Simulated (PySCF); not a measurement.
AsF3, charge -1, doublet, geometry from GFN2-xTB (a state made from the parent by changing its charge; the spin is typed, not shown lowest); M062X/def2-SVP, SS(V)PE(methanol) run with PySCF.

Input for PySCF:
```python
from pyscf import gto, scf, dft, solvent

mol = gto.Mole()
mol.atom = '''
    F    -0.19021477   -2.01491547    0.05902541
    As   -0.33383984    0.01620001    0.04310150
    F     1.42046161   -0.06892974   -0.18339341
    F    -0.00616741    2.02444517   -0.03367084
'''
mol.basis = 'def2-svp'
mol.charge = -1
mol.spin = 1
mol.verbose = 4
mol.build()

mf = dft.UKS(mol)
mf.xc = 'm062x'
mf = mf.PCM()
mf.with_solvent.method = 'SS(V)PE'
mf.with_solvent.eps = 32.613
mf.kernel()
```

What the program printed (banner, timings and long lists left out):

```
PySCF version 2.14.0

[INPUT] verbose = 4
[INPUT] num. atoms = 4
[INPUT] num. electrons = 61
[INPUT] charge = -1
[INPUT] spin (= nelec alpha-beta = 2S) = 1
[INPUT] symmetry False subgroup None
[INPUT] Mole.unit = angstrom
[INPUT] Symbol           X                Y                Z      unit          X                Y                Z       unit  Magmom
[INPUT]  1 F     -0.190214770000  -2.014915470000   0.059025410000 AA   -0.359453820147  -3.807638402449   0.111541859290 Bohr   0.0
[INPUT]  2 As    -0.333839840000   0.016200010000   0.043101500000 AA   -0.630865867069   0.030613582115   0.081450030558 Bohr   0.0
[INPUT]  3 F      1.420461610000  -0.068929740000  -0.183393410000 AA    2.684283413359  -0.130258330437  -0.346563317950 Bohr   0.0
[INPUT]  4 F     -0.006167410000   2.024445170000  -0.033670840000 AA   -0.011654715798   3.825646925499  -0.063628665984 Bohr   0.0

nuclear repulsion = 287.495236877195
number of shells = 30
number of NR pGTOs = 146
number of NR cGTOs = 74
basis = def2-svp
ecp = {}

******** <class 'pyscf.solvent._attach_solvent.PCMUKS'> ********
method = PCMUKS
initial guess = minao
damping factor = 0
level_shift factor = 0
DIIS = <class 'pyscf.scf.diis.CDIIS'>
diis_start_cycle = 1
diis_space = 8
diis_damp = 0
SCF conv_tol = 1e-09
SCF conv_tol_grad = None
SCF max_cycles = 50
direct_scf = True
direct_scf_tol = 1e-13
number electrons alpha = 31  beta = 30
XC library pyscf.dft.libxc version 7.1.2
    S. Lehtola, C. Steigemann, M. J. T. Oliveira, and M. A. L. Marques,  SoftwareX 7, 1–5 (2018)
XC functionals = m062x
    Y. Zhao and D. G. Truhlar,  Theor. Chem. Acc. 120, 215 (2008)
    Y. Zhao and D. G. Truhlar,  Theor. Chem. Acc. 120, 215 (2008)
radial grids:
    Treutler-Ahlrichs [JCP 102, 346 (1995); DOI:10.1063/1.469408] (M4) radial grids

becke partition: Becke, JCP 88, 2547 (1988); DOI:10.1063/1.454033
pruning grids: <function nwchem_prune>
grids dens level: 3
symmetrized grids: False
atomic radii adjust function: <function treutler_atomic_radii_adjust>
small_rho_cutoff = 0
******** <class 'pyscf.solvent.pcm.PCM'> (In testing) ********

WARN: PCM is an experimental feature. It is still in testing.
Features and APIs may be changed in the future.

lebedev_order = 29 (302 grids per sphere)
eps = 32.613
frozen = False
Set gradient conv threshold to 3.16228e-05
tot grids = 63216
PCM E_diel = -0.000737115634617132
Solvent Energy = -0.000737115634617132
init E= -2533.69642638331

PCM E_diel = -0.105921239806304
Solvent Energy = -0.105921239806304
cycle= 1 E= -2534.77208557935  delta_E= -1.08  |g|= 0.719  |ddm|= 1.37
PCM E_diel = -0.0898354035508369
Solvent Energy = -0.0898354035508369
cycle= 2 E= -2534.68872150607  delta_E= 0.0834  |g|= 0.892  |ddm|= 0.995
PCM E_diel = -0.0949800284520361
Solvent Energy = -0.0949800284520361
cycle= 3 E= -2534.95084678076  delta_E= -0.262  |g|= 0.041  |ddm|= 0.557
PCM E_diel = -0.0947631867158058
Solvent Energy = -0.0947631867158058
cycle= 4 E= -2534.95149560876  delta_E= -0.000649  |g|= 0.0234  |ddm|= 0.0447
PCM E_diel = -0.0946765198602958
Solvent Energy = -0.0946765198602958
cycle= 5 E= -2534.95171432238  delta_E= -0.000219  |g|= 0.00609  |ddm|= 0.0229
PCM E_diel = -0.094683415344841
Solvent Energy = -0.094683415344841
cycle= 6 E= -2534.95173987487  delta_E= -2.56e-05  |g|= 0.0026  |ddm|= 0.0098
PCM E_diel = -0.094688956924673
Solvent Energy = -0.094688956924673
cycle= 7 E= -2534.95174506072  delta_E= -5.19e-06  |g|= 0.000592  |ddm|= 0.00421
PCM E_diel = -0.0946897456842621
Solvent Energy = -0.0946897456842621
cycle= 8 E= -2534.95174578643  delta_E= -7.26e-07  |g|= 0.000132  |ddm|= 0.00207
PCM E_diel = -0.0946918616556149
Solvent Energy = -0.0946918616556149
cycle= 9 E= -2534.95174582414  delta_E= -3.77e-08  |g|= 3.64e-05  |ddm|= 0.000488
PCM E_diel = -0.0946923204476876
Solvent Energy = -0.0946923204476876
cycle= 10 E= -2534.95174582671  delta_E= -2.57e-09  |g|= 1.2e-05  |ddm|= 0.00012
PCM E_diel = -0.0946923506667257
Solvent Energy = -0.0946923506667257
cycle= 11 E= -2534.95174582691  delta_E= -1.99e-10  |g|= 6.63e-06  |ddm|= 3.23e-05
PCM E_diel = -0.0946924226501642
Solvent Energy = -0.0946924226501642
Extra cycle  E= -2534.95174582694  delta_E= -2.86e-11  |g|= 6.67e-06  |ddm|= 9.79e-06
converged SCF energy = -2534.95174582694  <S^2> = 0.75826429  2S+1 = 2.0082473
```
